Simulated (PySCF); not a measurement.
**Ra(BH4)2 at several levels of theory**

Computed with PySCF 2.14.0 (density fitting, no spin-orbit coupling) at the geometry relaxed with TPSS:

```xyz
11
Ra(BH4)2 (singlet)
Ra    0.0000    0.0000    0.0000
B     0.0000    0.0000    2.8857
H     0.0000    0.0000    4.0984
H     1.0108    0.5836    2.4131
H    -1.0108    0.5836    2.4131
H     0.0000   -1.1671    2.4131
B     0.0000    0.0000   -2.8857
H     0.0000    0.0000   -4.0984
H     1.0108   -0.5836   -2.4131
H    -1.0108   -0.5836   -2.4131
H     0.0000    1.1671   -2.4131
```

```csv
level,basis,state,HOMO (eV),gap (eV),charge on Ra1 (e),dipole about the centre of mass (D),largest force component (eV/Å)
TPSS,"Ra CRENBL with ECP78, B def2-SVP, H def2-SVP",singlet,-6.83,4.32,1.27,0.00,0.01
PBE,the same,singlet,-6.60,3.84,1.16,0.00,0.17
B3LYP,the same,singlet,-7.73,5.33,1.22,0.00,0.06
HF,the same,singlet,-11.31,11.02,1.54,0.00,0.32
revPBE,the same,singlet,-6.57,3.88,1.18,0.00,0.21
TPSS,"Ra CRENBL with ECP78, B def2-TZVP, H def2-TZVP",singlet,-6.91,4.41,1.49,0.00,0.28
```

Charges are Mulliken's, which hang on the basis. The relaxation used the grid (50, 194), these runs (75, 302) or, all-electron (x2c bases, spin-free X2C Hamiltonian), (99, 590).

**Question.** What does TPSS with Ra cc-pVDZ-X2C, B x2c-SVPall, H x2c-SVPall give here?

**Answer.** state singlet, HOMO (eV) -6.86, gap (eV) 4.22, charge on Ra1 (e) 0.88, dipole about the centre of mass (D) 0.00, largest force component (eV/Å) 0.03. Time: 51 s on 2 threads of Arm Neoverse V1 (shared host), from free ions and atoms.

In the first row's basis the gap widens with exact exchange: 3.8 to 4.3 eV for PBE, revPBE, TPSS (none); 5.3 eV for B3LYP (a fixed share); 11.0 eV for Hartree–Fock (rising or full at long range).

No frequency check is given that shows the relaxed geometry to be a minimum.
